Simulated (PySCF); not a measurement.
Computed structure and properties of [W(C4H4)(CO)]2+

System: [W(C4H4)(CO)]2+ (triplet); start: displaced along the imaginary mode (C1). Method: PySCF 2.14.0, UKS BP86, W def2-SVP with ECP60, C def2-SVP, H def2-SVP, O def2-SVP; non-relativistic Hamiltonian with scalar-relativistic core potentials where named; density fitting; no spin-orbit coupling.

Input of the relaxation:

```python
mol = gto.M(atom='''
W     -0.03353     0.01039    -0.08389
C      1.10250    -0.01021     1.71865
C      0.03293     1.01595     1.95517
C     -0.97035    -0.01021     2.07976
C      0.03293    -1.05691     1.84324
H      2.21025    -0.01190     1.75046
H      0.03840     2.11681     2.06395
H     -2.06760    -0.01190     2.22908
H      0.03840    -2.16103     1.91559
C      0.10448    -0.03239    -2.34529
O      0.14481    -0.04489    -3.47666''',
    basis={'W': 'def2-SVP', 'C': 'def2-SVP', 'H': 'def2-SVP', 'O': 'def2-SVP'},
    ecp={'W': 'def2-SVP'},
    charge=2, spin=2)
mf = dft.UKS(mol, xc='B88,P86')
mf.grids.atom_grid = (50, 194)
mf = mf.density_fit()  # fitting sets: W def2-universal-JKFIT, C def2-universal-JKFIT, H def2-universal-JKFIT, O def2-universal-JKFIT
mf.conv_tol = 1e-08; mf.max_cycle = 55
mf.kernel(dm0)  # dm0: converged density of the start geometry
# quasi-Newton relaxation in Cartesian coordinates to a largest gradient under 0.00045 Eh/bohr, steps kept in the point group
```

Run from Python with OMP_NUM_THREADS=4; the lines above give its settings. Where DIIS fails, smearing, a level shift and second-order steps follow.
It took 3 min on 4 threads of Arm Neoverse V2 (shared host), from the converged density of the start.

Course of the relaxation:

```csv
step,energy above end (eV),largest force component within the symmetry (eV/Å)
0,0.2126,0.460
1,0.1993,0.137
2,0.1972,0.180
3,0.1958,0.093
4,0.1946,0.094
5,0.1926,0.292
6,0.1900,0.302
7,0.1823,0.267
27,-0.0003,0.033
28,-0.0003,0.046
29,-0.0002,0.035
30,-0.0001,0.043
31,0.0000,0.023
32,0.0000,0.012
```
(The steps between are left out.)

Relaxed geometry (Cs):

```xyz
11

W    -0.4300    0.4269   -0.1875
C     0.9872    0.4432    1.1835
C     0.0580    0.9716    2.2159
C    -0.9031   -0.0249    2.2389
C    -0.3676   -0.9579    1.2146
H     2.0709    0.1957    1.2518
H     0.1257    1.9286    2.7679
H    -1.8444   -0.1131    2.8146
H    -0.0795   -2.0301    1.2986
C     0.2852   -0.2962   -2.1010
O     0.7308   -0.7399   -3.0473
```

```
     contact      Å
W1–C5 (C4H4)  1.972
 W1–C10 (CO)  2.167
```

On relaxing from the template, bonds within or between ligands changed, so the formula names the start rather than the bonding at the end.

On the finer grid (75, 302):

* HOMO: -16.51 eV
* LUMO: -14.97 eV
* Dipole about the centre of mass: 3.85 D
* Spin squared: 2.034
* Set of Mulliken populations of W1 outside the core potential: s 2.58, p 6.08, d 4.23, f 0.06
* D3(BJ) dispersion energy (not in the energies): -0.543 eV

```
atom  Mulliken (e)  Löwdin (e)  spin (e)
  W1          1.06        0.52      2.02
  C2         -0.13        0.16     -0.11
  C3          0.08        0.11      0.01
  C4          0.08        0.11      0.01
  C5         -0.13        0.16     -0.11
  H6          0.22        0.13      0.03
  H7          0.19        0.12      0.00
  H8          0.19        0.12      0.00
  H9          0.22        0.13      0.03
 C10          0.03        0.15      0.01
 O11          0.20        0.28      0.12
```

On the grid (50, 194), as all that follows. Harmonic modes: a minimum within the noise of the softest modes; lowest -15 cm⁻¹ (negative: unstable), highest 3114 cm⁻¹, zero-point energy 1.823 eV.

Rigid scan of C4H4 along the line from its metal, all other atoms held (where the atom bridges, its other bond changes as well):

(distance to the ring centre (Å), energy (eV)): (1.84, 1.989), (1.94, 0.788), (2.04, 0.175), (2.14, 0.000), (2.24, 0.135), (2.34, 0.471), (2.44, 0.921), (2.59, 1.678)

Taking off one CO (charge 0, singlet; the rest: triplet) in vacuum, both parts rigid, costs 2.28 eV; the small basis without counterpoise inflates it. Parting with an electron moved from the ligand to the metal can be far cheaper, even downhill.

Rigid scan of CO along the line from its metal, all other atoms held (where the atom bridges, its other bond changes as well):

```json
{"distance to C10 (Å)": "1.87", "energy (eV)": "0.679"}
{"distance to C10 (Å)": "1.97", "energy (eV)": "0.251"}
{"distance to C10 (Å)": "2.07", "energy (eV)": "0.052"}
{"distance to C10 (Å)": "2.17", "energy (eV)": "0.000"}
{"distance to C10 (Å)": "2.27", "energy (eV)": "0.038"}
{"distance to C10 (Å)": "2.37", "energy (eV)": "0.129"}
{"distance to C10 (Å)": "2.57", "energy (eV)": "0.383"}
```

One start shape was tried, so this needn't be the lowest isomer.

Open shells may have lower solutions than the one found.
